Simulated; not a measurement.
Intended: C$_{6}$H$_{13}$N$_{2}$, charge -1, singlet, geometry from GFN2-xTB (a state made from the parent by changing its charge) (a gas-phase anion, which may not be bound at this level), WB97X/STO-3G.

Input for the program:
Input:
```yaml
crystal:
  atoms:
    - {symbol: C, position_ang: [2.74901732, 0.20059176, 0.47162256]}
    - {symbol: C, position_ang: [1.37774268, 0.30187835, -0.19698174]}
    - {symbol: N, position_ang: [1.43394256, 0.84588122, -1.38567019]}
    - {symbol: N, position_ang: [0.42742750, -0.18797426, 0.57377218]}
    - {symbol: C, position_ang: [-0.95517514, -0.23427438, 0.19940476]}
    - {symbol: C, position_ang: [-1.23936253, -1.11618671, -1.04288859]}
    - {symbol: C, position_ang: [-1.68995621, -0.88282262, 1.39404339]}
    - {symbol: C, position_ang: [-1.59192643, 1.16107376, -0.02318718]}
    - {symbol: H, position_ang: [3.24721346, 1.16939265, 0.45257520]}
    - {symbol: H, position_ang: [3.37421879, -0.51099719, -0.06899904]}
    - {symbol: H, position_ang: [2.62929872, -0.13432790, 1.49938523]}
    - {symbol: H, position_ang: [0.51490875, 0.90487194, -1.83189238]}
    - {symbol: H, position_ang: [-0.74286950, -0.70879924, -1.91961954]}
    - {symbol: H, position_ang: [-0.84751480, -2.11733855, -0.87003258]}
    - {symbol: H, position_ang: [-2.31175744, -1.18233958, -1.24188820]}
    - {symbol: H, position_ang: [-1.52967732, -0.28320210, 2.28691874]}
    - {symbol: H, position_ang: [-2.76178115, -0.96483134, 1.20403838]}
    - {symbol: H, position_ang: [-1.28175581, -1.87421361, 1.57561228]}
    - {symbol: H, position_ang: [-1.11246292, 1.66920956, -0.85564952]}
    - {symbol: H, position_ang: [-2.66195125, 1.07727425, -0.22825414]}
    - {symbol: H, position_ang: [-1.44749812, 1.76839117, 0.86901238]}
basis:
  gaussian:
    orbitals: STO-3G
hamiltonian:
  xc: {name: wB97X}
total_charge: -1
```

What the program printed (banner, timings and long lists left out):

```
Error: YAML parse error: error: line 2 column 3: crystal: missing field `lattice` (a structure is typed as `lattice` and `atoms`, a molecule's as `atoms` in Å alone, or read from a run's directory, `checkpoint`)
 --> <input>:2:3
  |
1 | crystal:
2 |   atoms:
  |   ^ crystal: missing field `lattice` (a structure is typed as `lattice` and `atoms`, a molecule's as `atoms` in Å alone, or read from a run's directory, `checkpoint`)
3 |     - {symbol: C, position_ang: [2.74901732, 0.20059176, 0.47162256…
4 |     - {symbol: C, position_ang: [1.37774268, 0.30187835, -0.1969817…
  |
```

Problem. Diagnose this run.

Solution. periodic was left out. The program stops before any SCF cycle: `Error: YAML parse error: error: line 2 column 3: crystal: missing field 'lattice' (a structure is typed as 'lattice' and 'atoms', a molecule's as 'atoms' in Å alone, or read from a run's directory, 'checkpoint')`. Mend: periodic: [false, false, false].
```diff
 crystal:
+  periodic: [false, false, false]
   atoms:
```
The mended run converges to -341.50640 Eh.
